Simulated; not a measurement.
Species: Tb III. Configuration: [Xe] 4f9.

Calculated with a radial shooting solver on a logarithmic mesh with Libxc functionals: scalar-relativistic Kohn-Sham, r2SCAN, spin-polarised, spherical densities, finite nucleus; open shells are filled with parallel spins first (spin-orbit coupling, left out, can overturn this in heavy ions); meta-GGA in the generalised Kohn-Sham scheme; Fermi nuclear charge, rms radius 5.06 fm.

Energy parts (hartree):
total: -11708.7990
kinetic: 12600.9623
electron-nucleus: -28582.6124
Hartree: 4529.1631
exchange-correlation: -256.3120

Orbitals (lengths in bohr, moments of r in powers of bohr; <r^-3> diverges for s and p1/2; r(max) is where P^2 peaks):
| orbital | occ. | eigenvalue (hartree) | r(max) | <r^-3> | <r^2> | <r> |
|---|---|---|---|---|---|---|
| 1s up | 1 | -1908.851 | 0.01364 | - | 0.0006318 | 0.02151 |
| 1s down | 1 | -1908.851 | 0.01364 | - | 0.0006318 | 0.02151 |
| 2s up | 1 | -317.6370 | 0.07746 | - | 0.009886 | 0.09148 |
| 2s down | 1 | -317.6373 | 0.07746 | - | 0.009885 | 0.09147 |
| 2p up | 3 | -282.1830 | 0.06280 | 12100 | 0.007990 | 0.08089 |
| 2p down | 3 | -282.1828 | 0.06280 | 12100 | 0.007990 | 0.08089 |
| 3s up | 1 | -71.16266 | 0.2195 | - | 0.06533 | 0.2391 |
| 3s down | 1 | -71.07499 | 0.2194 | - | 0.06523 | 0.2389 |
| 3p up | 3 | -60.17174 | 0.2156 | 2564 | 0.06563 | 0.2379 |
| 3p down | 3 | -60.08401 | 0.2155 | 2569 | 0.06551 | 0.2377 |
| 3d up | 5 | -45.83926 | 0.1767 | 343.1 | 0.05515 | 0.2167 |
| 3d down | 5 | -45.77138 | 0.1765 | 343.9 | 0.05501 | 0.2164 |
| 4s up | 1 | -14.72112 | 0.5050 | - | 0.3313 | 0.5419 |
| 4s down | 1 | -14.51773 | 0.5048 | - | 0.3312 | 0.5419 |
| 4p up | 3 | -11.08629 | 0.5272 | 567.3 | 0.3745 | 0.5739 |
| 4p down | 3 | -10.88243 | 0.5269 | 566.5 | 0.3746 | 0.5739 |
| 4d up | 5 | -6.07718 | 0.5473 | 63.71 | 0.4521 | 0.6242 |
| 4d down | 5 | -5.87221 | 0.5470 | 63.52 | 0.4537 | 0.6250 |
| 4f up | 7 | -0.67448 | 0.5557 | 8.417 | 1.010 | 0.8698 |
| 4f down | 2 | -0.49501 | 0.5584 | 7.920 | 1.222 | 0.9354 |
| 5s up | 1 | -2.34466 | 1.180 | - | 1.960 | 1.320 |
| 5s down | 1 | -2.24715 | 1.194 | - | 2.038 | 1.346 |
| 5p up | 3 | -1.47775 | 1.340 | 74.79 | 2.697 | 1.542 |
| 5p down | 3 | -1.41123 | 1.362 | 69.16 | 2.821 | 1.577 |
| 5d up | 0 | -0.48942 | 1.878 | 3.753 | 6.799 | 2.405 |
| 5d down | 0 | -0.46030 | 1.931 | 3.362 | 7.349 | 2.496 |
| 6s up | 0 | -0.49452 | 3.103 | - | 13.41 | 3.459 |
| 6s down | 0 | -0.47473 | 3.205 | - | 14.23 | 3.561 |
| 6p down | 0 | -0.33003 | 4.009 | 7.461 | 22.71 | 4.506 |

The highest occupied level is 4f down at -13.470 eV. Spin moment in Bohr magnetons: 5. The density falls to 0.001 e/bohr^3 at r = 3.40 bohr. Summed over all electrons, <r^2> = 38.65 bohr^2, which gives a Langevin (diamagnetic) susceptibility term of -30.6 x 10^-6 cm^3/mol.

Cost: the run behind this took 0.37 s (wall time) on one thread (processor not recorded).
